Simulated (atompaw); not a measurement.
Building the PAW (atompaw) potential for boron (B) (PBE, scalar-relativistic).

atompaw 4.2.0.5 input, output lines left out:

```
B 5
GGA-PBE scalarrelativistic loggrid 1500 logderivrange -3 5 201
2 2 0 0 0 0
2 1 0.5
0 0 0
c
v
v
1
3.00 2.35 2.60 2.95
y
-0.15
n
y
-0.25
n
custom polynom vanderbiltortho sinc
2 1 vpsmatchnc
3.00
3.00
3.00
3.00
```

All-electron outer shells of the reference configuration (PBE, scalar-relativistic, ld1.x):

```tsv
shell	level (eV)	outermost node (bohr)	outermost maximum (bohr)
2s	-14.13	0.46	1.48
2p	-8.09	–	1.48
```

Problem. Estimate the cutoffs (Ry, on a coarse ladder) from which the occupation-weighted sum of valence levels, in a spherical-Bessel basis at the reference potential, stays within 10 and 1 mRy of its value at 400 Ry.

Solution. 6 Ry and 8 Ry.

Problem. What does a ghost test show?

Solution. No extra level below or beside the all-electron valence levels (s, p, d, f tested).

Problem. Is the overlap operator S = 1 + Σ q|β⟩⟨β| positive definite (Bessel basis up to 400 Ry)?

Solution. Yes: its lowest eigenvalue is 0.91 (s channel).

Run time: the atompaw run behind this needed 0.37 s of wall time on one thread (processor not recorded).
